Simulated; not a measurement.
`C[SiH](F)B[SiH3]` + `[SiH3]S` → `[SiH3]BS[SiH3]` + `C[SiH2]F` at 700 K and 1 bar (cleavage of the B–Si bond).

Calculated with an electronic-structure code (gas phase, PBE0-D4/def2-TZVP geometries, no zero-point term in ΔE). CBS: MP2 limit from def2 TZ/QZ plus the TZ coupled-cluster correction, frozen cores. One conformer a species, not always the lowest.

```tsv
species	CCSD(T)/CBS energy (Eh)	H − E (kJ/mol)	S (J/(mol·K))
`C[SiH](F)B[SiH3]`	-745.64129	322.6	549.3
`[SiH3]S`	-689.27336	135.5	340.5
`[SiH3]BS[SiH3]`	-1004.95639	255.6	501.8
`C[SiH2]F`	-430.00374	203.1	369.0
```

H − E and S are ideal-gas, rigid-rotor, harmonic terms from PBE0-D4/def2-TZVP, for one conformer and one mirror image of each species. 1 Eh = 2625.50 kJ/mol, R = 8.31446 J/(mol·K).

Task: By hand: ΔE, ΔH, ΔS and ΔG.

Result: ΔE = (-1004.95639) + (-430.00374) − (-745.64129) − (-689.27336) = -0.04548 Eh = -119.4 kJ/mol. Δ(H − E) = 255.6 + 203.1 − 322.6 − 135.5 = 0.6, so ΔH = -118.8 kJ/mol. ΔS = 501.8 + 369.0 − 549.3 − 340.5 = -19.0 J/(mol·K). ΔG = -118.8 − 700 × (-19.0)/1000 = -105.5 kJ/mol.

Task: By hand: the equilibrium constant, and the temperature at which ΔG would vanish if ΔH and ΔS stayed fixed.

Result: log₁₀ K = −ΔG/(RT ln 10) = 7.9. ΔG = 0 at ΔH/ΔS = 6253 K, far beyond where these terms or the molecules hold.

ΔH outweighs TΔS. A doubt of 5 kJ/mol in ΔE shifts log₁₀ K by 0.4 here. Other conformers and mirror images would add mixing entropy, several J/(mol·K) or more a flexible species. Modes under 60 cm⁻¹, often nearly free rotors, make the harmonic entropy too high. These are equilibria of isolated gas molecules and say nothing of rates. Largest T1 diagnostic: 0.015 (customary marks: 0.02 for closed shells, 0.045 for open ones).

Wall times of runs on species here (6 to 13 atoms): PBE0-D4/def2-TZVP relaxation (4 runs), 7.5 to 43 s each; PBE0-D4/def2-TZVP vibrational analysis (4 runs), 28 s to 2 min each. They ran on 2 to 4 threads of AMD EPYC 7R13 or Arm Neoverse V2 (where recorded). Some hosts were shared, so the times are rough. The program was a development build.
